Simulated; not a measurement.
Reactions of C₅H₁₀S, SMILES `C=CCSCC`.

Isolated molecules relaxed with PBE0-D4/def2-TZVP; ΔE leaves out vibrations. CBS: MP2 limit from def2 TZ/QZ plus the TZ coupled-cluster correction, frozen cores. This one scheme is used for every species, atoms too. DFT in def2-TZVPP. Open shells (•) are unrestricted, without spin–orbit coupling. Spin–orbit coupling would lower the free atoms: a little for C, S. One conformer a species, not always the lowest.

```
                                   reaction  PBE0-D4 (eV)  PBE-D4 (eV)  CCSD(T)/CBS(def2) (eV)
                     `C=CCSCC` → `C1CCSCC1`         -1.02        -0.89                   -0.89
              `C=CCSCC` → 5 C• + 10 H• + S•         65.93        66.83                   65.34
                     `C=CCSCC` → `CC1CCCS1`         -1.00        -0.87                   -0.88
      `C=CCSCC` + `OCO` → `C=COCO` + `CCSC`          0.33         0.30                    0.40
          `C=CCSCC` + NH₃ → `C=CCN` + `CCS`          0.49         0.51                    0.51
`C=CCSCC` + `OB(O)O` → `CCOB(O)O` + `C=CCS`          0.53         0.54                    0.53
  `C=CCSCC` + `C=CCO` → `C=CCOC=C` + `CCSC`          0.20         0.17                    0.26
                     `C=CCSCC` → `CC1CCSC1`         -0.98        -0.85                   -0.87
            `C=CCSCC` + H₂ → `CCSC` + `C=C`         -0.41        -0.36                   -0.42
                     `C=CCSCC` → `SC1CCCC1`         -0.80        -0.65                   -0.69
```

Largest T1 diagnostic: 0.012, for `C=COCO`.

Wall times of runs on species here (2 to 16 atoms): PBE0-D4/def2-TZVPP single point (18 runs), 0.05 to 7.5 s each on 2 to 4 threads, plus one NVIDIA H100 GPU for 6 of the runs; PBE0-D4/def2-TZVP vibrational analysis (14 runs), 0.15 s to 3 min each on 2 to 4 threads, plus one NVIDIA H100 GPU for 5 of the runs. They ran on various AMD EPYC, Arm Neoverse and Intel Xeon processors (where recorded). Some hosts and some GPUs were shared with other jobs. The program was a development build.
